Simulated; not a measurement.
Trial structure: C2H7Si (intended: SMILES C[SiH]C), torsions set: C1-Si2-C3-H8 = 180 deg, H4-C1-Si2-C3 = 0 deg.

```xyz
10

C     -1.3578     0.5460     0.6190
Si     0.2126    -0.5301     0.6992
C      1.3887    -0.1467    -0.7425
H     -1.3246     1.2088    -0.2450
H     -2.2463    -0.0706     0.5268
H     -1.4744     1.1625     1.5061
H     -0.1079    -1.9589     0.7612
H      2.2837    -0.7666    -0.6884
H      1.7106     0.8918    -0.7330
H      0.9153    -0.3363    -1.7031
```
Charge 0, spin multiplicity 2.

Calculation: B3LYP (VWN5)/def2-TZVP, unrestricted as run.

After 20 energy evaluations the energy has fallen by 1.49 kcal/mol and the intended bonds are there. The end point (Cs): minimum. The set torsions now read -179, -60°.

Final geometry:
Bonds (Å): C1–Si2 1.887, C1–H4 1.092, C1–H5 1.095, C1–H6 1.092, Si2–C3 1.887, Si2–H7 1.493, C3–H8 1.092, C3–H9 1.092, C3–H10 1.095; angles (°): Si2–C1–H4 111.2, Si2–C1–H5 110.7, Si2–C1–H6 111.0, H4–C1–H5 107.9, H4–C1–H6 108.0, H5–C1–H6 107.9, C1–Si2–C3 112.1, C1–Si2–H7 109.9, C3–Si2–H7 109.9, Si2–C3–H8 111.0, Si2–C3–H9 111.2, Si2–C3–H10 110.7, H8–C3–H9 108.0, H8–C3–H10 107.9, H9–C3–H10 107.9.

At the end point <S²> = 0.75. Bonds are judged by distance (1.2 times the sum of covalent radii, 1.32 for bridging hydrogen, 1.5 where pieces are held stiffly; atoms across a flat four-ring of two O, N, S or halogen bridges, and doubly bridged s-block atoms, are not joined).
